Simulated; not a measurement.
Consider the silylene formation by 1,1-elimination: `C[SiH](Cl)[SiH2][AlH2]` → `[AlH2][SiH2]Cl` + `C[SiH]`.

Gas-phase electronic energies from the program, PBE0-D4/def2-TZVP geometries. CCSD(T)/CBS adds triple-zeta CCSD(T) − MP2 to the extrapolated MP2 energy (def2 sets, frozen cores). This one scheme is used for every species. Functionals use def2-TZVPP. B3LYP here is the variant with VWN-RPA as its local correlation; programs differ in this. Each species was taken in one conformer, which may not be the lowest. Close contacts that the SMILES don't draw, and that count in the energies: Al···Cl 2.52 Å in `C[SiH](Cl)[SiH2][AlH2]`.

`C[SiH](Cl)[SiH2][AlH2]`:

Z-matrix (Å, degrees):
```
C
Si 1 1.861
H 1 1.092 2 111.4
H 1 1.094 2 109.2 3 -119.8
H 1 1.092 2 110.7 3 121.2
Cl 2 2.174 1 105.0 3 -57.6
Si 2 2.333 1 117.1 3 -162.7
H 2 1.487 1 110.8 3 51.4
Al 6 2.518 2 88.5 1 -103.3
H 7 1.490 2 108.1 1 -147.5
H 7 1.491 2 108.7 1 -29.8
H 9 1.590 6 100.1 2 98.5
H 9 1.586 6 101.1 2 -135.9
```

`[AlH2][SiH2]Cl`:

Cartesian coordinates in Å:
```
Al -1.097 0.145 -0.919
Si 0.916 -0.163 0.456
Cl 0.191 0.266 2.367
H -2.089 -1.072 -1.142
H -1.448 1.585 -1.483
H 2.044 0.775 0.208
H 1.482 -1.537 0.514
```

`C[SiH]`:

Cartesian coordinates in Å:
```
C -0.091 -0.470 -0.226
Si 1.062 0.660 0.762
H -1.048 -0.573 0.301
H 0.321 -1.462 -0.414
H -0.334 0.004 -1.186
H 0.089 1.841 0.762
```

(1) Is it downhill or uphill in electronic energy at CCSD(T)/CBS, and by how much? (Best estimate.)

(2) What do these levels give: PBE-D4, r2SCAN-D4, PBE0-D4, ωB97X-V, B2PLYP, r2SCAN, B3LYP, CCSD/def2-TZVPP, CCSD(T)/def2-TZVPP, HF/def2-QZVPP, HF/CBS(def2), CCSD/CBS(def2)? (Best estimate.)

Largest T1 diagnostic among the species: 0.012.

Answers

(1) The program gave: Uphill: ΔE = +67.5 kcal/mol.

(2) The calculation gave: PBE-D4 71.6, r2SCAN-D4 73.9, PBE0-D4 73.1, ωB97X-V 69.7, B2PLYP 63.7, r2SCAN 72.9, B3LYP 59.6, CCSD/def2-TZVPP 63.7, CCSD(T)/def2-TZVPP 66.1, HF/def2-QZVPP 54.4, HF/CBS(def2) 54.4, CCSD/CBS(def2) 65.1 kcal/mol.

In def2-TZVPP, CCSD(T) changes the Hartree–Fock value by +11.5 kcal/mol (the triples alone add +2.4 kcal/mol) and MP2 changes it by +15.7 kcal/mol. The D4 term adds +6.0 kcal/mol with B3LYP and +3.3 kcal/mol with PBE0; it sums over pairs of atoms, weighted by their polarisabilities, and B3LYP, whose exchange is more repulsive, gets the larger term.

Wall-clock times of runs on species here (6 to 13 atoms): PBE-D4/def2-TZVPP single point (3 runs), 1.1 to 2.7 s each on 2 to 4 threads; r2SCAN-D4/def2-TZVPP single point (3 runs), 1.6 to 4.8 s each on 2 to 4 threads; wB97X-V/def2-TZVPP single point (3 runs), 2.8 to 8.5 s each on 2 to 4 threads; CCSD(T)/def2-TZVPP single point (3 runs), 4.3 s to 6.3 min each on 2 to 4 threads; PBE0-D4/def2-TZVP relaxation (3 runs), 9 to 58 s each on 2 to 4 threads; CCSD(T)/def2-QZVPP single point, 3.9 min on 2 threads. They ran on Arm Neoverse V1 or Intel Xeon Platinum 8488C (where recorded). Some hosts were shared with other jobs. The program was a development build.
